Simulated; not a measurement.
Program: an electronic-structure code. Geometries: PBE0-D4/def2-TZVP. ΔE: electronic, gas phase. CCSD(T)/CBS is the MP2 limit (def2-TZVPP, def2-QZVPP) plus CCSD(T) − MP2 in def2-TZVPP, frozen cores. This one scheme is used for every species. DFT in def2-TZVPP. B3LYP here is the variant with VWN-RPA as its local correlation; programs differ in this. One conformer a species, not always the lowest.

`COC[SiH2]O` + NH₃ → `COCN` + `O[SiH3]`  (substitution at a C–Si bond)

| species | B3LYP energy (Eh) |
| --- | --- |
| `COC[SiH2]O` | -521.12426 |
| NH₃ | -56.58862 |
| `COCN` | -210.47815 |
| `O[SiH3]` | -367.22653 |

Work out ΔE.

ΔE = (-210.47815) + (-367.22653) − (-521.12426) − (-56.58862) = 0.00820 Eh = +21.5 kJ/mol. CCSD(T)/CBS gives +31.5 kJ/mol.

Largest T1 diagnostic among the species: 0.011.

In def2-TZVPP, CCSD(T) changes the Hartree–Fock value by +16.3 kJ/mol (the triples alone add +1.7 kJ/mol) and MP2 changes it by +18.0 kJ/mol. The D4 term adds +7.1 kJ/mol with B3LYP and +4.1 kJ/mol with PBE0; it sums over pairs of atoms, weighted by their polarisabilities, and B3LYP, whose exchange is more repulsive, gets the larger term.

Wall-clock times of runs on species here: CCSD(T)/def2-QZVPP single point (2 runs), 10 to 47 s each. They ran on 2 threads of AMD EPYC 7R13, plus one NVIDIA H100 GPU for one of the runs. Shared hosts and GPUs; development build.
